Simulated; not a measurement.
Exchange energies: the exact (Fock) value of the Kohn-Sham orbitals and density-functional approximations, in hartree. Species: No [Rn] 5f14 7s2; Zn2+ [Ar] 3d10; F2+ [He] 2s2 2p3. Method: non-relativistic Kohn-Sham, PBE, spin-polarised, spherical densities, point nucleus; computed with a radial shooting solver on a logarithmic mesh with Libxc functionals. Every spin shell is full or empty, so the densities are truly spherical. Functionals are evaluated on that one density, not self-consistently.

| functional | No | Zn2+ | F2+ |
|---|---|---|---|
| exact | -511.719 | -69.1549 | -9.18532 |
| LDA | -494.54 | -65.168 | -8.2430 |
| B88 | -512.20 | -69.372 | -9.1692 |
| PBEsol | -503.62 | -67.452 | -8.7811 |
| PW91 | -512.12 | -69.331 | -9.1419 |
| SOGGA | -503.59 | -67.437 | -8.7727 |
| B86b | -511.83 | -69.381 | -9.1747 |
| G96 | -514.37 | -69.533 | -9.1762 |
| TPSS | -509.44 | -69.312 | -9.2108 |

Time and hardware: 3 timed runs behind this took 0.2 to 0.73 s of wall time each, on one thread (processor not recorded).
